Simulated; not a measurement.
Results of a calculation; reference values are marked as such.
Kinetic energies: the exact non-interacting value of the Kohn-Sham orbitals and orbital-free approximations, as 100 (|E| - |E exact|)/|E exact|, negative where the magnitude is too small. Species: Po11+ [Xe] 4f14 5d5; Ga+ [Ar] 3d10 4s2. Code: a radial shooting solver on a logarithmic mesh with Libxc functionals. Model: non-relativistic Kohn-Sham, PBE, spin-polarised, spherical densities, point nucleus. Every spin shell is full or empty, so the densities are truly spherical. Functionals are evaluated on that one density, not self-consistently.

functional,Po11+,Ga+
exact (hartree),20640.9,1923.07
Thomas-Fermi,-4.55,-6.26
von Weizsacker,-65.09,-51.19
TF + vW/9,-0.67,-0.84
LC94,+0.03,-0.07
APBEK,+0.05,+0.02
Perdew 92,-0.66,-0.82
Thakkar,-0.79,-0.53
LKT,+15.68,+23.07
PG1,+12.22,+18.26
Ernzerhof,-0.46,-0.46

Run times: of two timed runs behind this, the shorter took 0.27 s of wall time and the longer 0.38 s, on one thread (processor not recorded).
